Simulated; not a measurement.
`N#[C][GeH2][SH]` + H₂S → `[SH][GeH2][SH]` + `C#N` at 600 K and 1 bar (ligand exchange at a Ge–C bond).

Computed with an electronic-structure code on PBE0-D4/def2-TZVP structures; ΔE is electronic, products minus reactants. CCSD(T)/CBS adds triple-zeta CCSD(T) − MP2 to the extrapolated MP2 energy (def2 sets, frozen cores). This one scheme is used for every species. For Ge outer-core shells are correlated without core-valence functions, which leaves a few kJ/mol of doubt a bond. Scalar relativity is left out up to krypton. One conformer a species, not always the lowest.

```tsv
species	CCSD(T)/CBS energy (Eh)	H − E (kJ/mol)	S (J/(mol·K))
`N#[C][GeH2][SH]`	-2568.44773	139.1	407.8
H₂S	-398.97279	60.8	230.9
`[SH][GeH2][SH]`	-2874.10944	141.5	410.6
`C#N`	-93.32098	64.3	228.4
```

H − E and S are ideal-gas, rigid-rotor, harmonic terms from PBE0-D4/def2-TZVP, for one conformer and one mirror image of each species. 1 Eh = 2625.50 kJ/mol, R = 8.31446 J/(mol·K).

Question: By hand: ΔE, ΔH, ΔS and ΔG.

Answer: ΔE = (-2874.10944) + (-93.32098) − (-2568.44773) − (-398.97279) = -0.00990 Eh = -26.0 kJ/mol. Δ(H − E) = 141.5 + 64.3 − 139.1 − 60.8 = 5.9, so ΔH = -20.1 kJ/mol. ΔS = 410.6 + 228.4 − 407.8 − 230.9 = 0.3 J/(mol·K). ΔG = -20.1 − 600 × (0.3)/1000 = -20.3 kJ/mol.

Question: By hand: the equilibrium constant, and the temperature at which ΔG would vanish if ΔH and ΔS stayed fixed.

Answer: log₁₀ K = −ΔG/(RT ln 10) = 1.8. ΔH and −TΔS have one sign here, so there is no such temperature. One of them is within its doubt of zero, so this could turn.

The number of gas molecules stays the same, so ΔS is small and ΔH decides. A doubt of 5 kJ/mol in ΔE shifts log₁₀ K by 0.4 here. Other conformers and mirror images would add mixing entropy, several J/(mol·K) or more a flexible species. These are equilibria of isolated gas molecules and say nothing of rates. Largest T1 diagnostic: 0.014 (customary marks: 0.02 for closed shells, 0.045 for open ones).

Wall-clock times of runs on species here (3 to 7 atoms): PBE0-D4/def2-TZVP relaxation (4 runs), 0.6 to 15 s each; PBE0-D4/def2-TZVP vibrational analysis (4 runs), 2.9 to 61 s each. They ran on 2 to 4 threads of Arm Neoverse V2 or Intel Xeon 6975P-C (where recorded). Some hosts were shared, and the program was a development build.
